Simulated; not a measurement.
All-electron atom: the lanthanum ion La2+ in [Kr] 4d10 5s2 5p5.5 5d1 6p0.5 (fractional occupations, a model configuration). Calculated with a radial shooting solver on a logarithmic mesh with Libxc functionals: Dirac Kohn-Sham, LDA (Slater exchange, Perdew-Wang correlation), spin-unpolarised, spherical densities, finite nucleus; open shells fill j = l - 1/2 first; Fermi nuclear charge, rms radius 4.855 fm.

Unscreened Slater integrals over Kohn-Sham orbitals (hartree). Large and small components are both included. Empty in this configuration: 5d5/2.

integral,value
"F0(6p1/2,6p1/2)",0.21154
"F0(6p1/2,5d3/2)",0.24993
"G1(6p1/2,5d3/2)",0.052553
"F0(6p1/2,5p3/2)",0.26279
"G2(6p1/2,5p3/2)",0.019175
"F0(6p1/2,5p1/2)",0.26417
"G0(6p1/2,5p1/2)",0.013898
"F0(6p1/2,5d5/2)",0.24929
"G3(6p1/2,5d5/2)",0.043553
"F0(5d3/2,5d3/2)",0.36238
"F2(5d3/2,5d3/2)",0.19055
"F0(5d3/2,5p3/2)",0.41353
"F2(5d3/2,5p3/2)",0.20324
"G1(5d3/2,5p3/2)",0.23997
"G3(5d3/2,5p3/2)",0.14882
"F0(5d3/2,5p1/2)",0.41865
"G1(5d3/2,5p1/2)",0.22850
"F0(5d3/2,5d5/2)",0.35994
"F2(5d3/2,5d5/2)",0.18927
"G2(5d3/2,5d5/2)",0.18921
"G4(5d3/2,5d5/2)",0.12588
"F0(5p3/2,5p3/2)",0.50210
"F2(5p3/2,5p3/2)",0.27112
"F0(5p3/2,5p1/2)",0.51257
"G2(5p3/2,5p1/2)",0.27505
"F0(5p3/2,5d5/2)",0.40964
"F2(5p3/2,5d5/2)",0.19982
"G1(5p3/2,5d5/2)",0.23349
"G3(5p3/2,5d5/2)",0.14488
"F0(5p1/2,5p1/2)",0.52396
"F0(5p1/2,5d5/2)",0.41457
"G3(5p1/2,5d5/2)",0.13776
"F0(5d5/2,5d5/2)",0.35756
"F2(5d5/2,5d5/2)",0.18807
"F4(5d5/2,5d5/2)",0.12512

The run behind this needed 0.12 s of wall time on one thread (processor not recorded).
